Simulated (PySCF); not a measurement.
Precursor series Zn N(CH3)2-SH. Gas-phase values, no solvent. One relaxed conformer stands for each flexible species; it need not be the lowest.

Calculation: B3LYP-D3(BJ)/def2-TZVP // PBE-D3(BJ)/def2-SVP in PySCF. All candidates: neutral, multiplicity 1. B3LYP has the VWN-RPA correlation part, as in Gaussian. 

The LUMO is -0.95 eV. The HOMO–LUMO gap comes out as 4.81 eV and the HOMO is -5.76 eV.

Task: Name which member has these values.
A. [Zn(N(CH3)2)2]
B. [Zn(N(CH3)2)(SH)]
C. [Zn(SH)2]

Result: B, [Zn(N(CH3)2)(SH)]. The others give [Zn(SH)2]: -1.36 eV, 5.89 eV, -7.25 eV; [Zn(N(CH3)2)2]: -0.55 eV, 4.99 eV, -5.54 eV
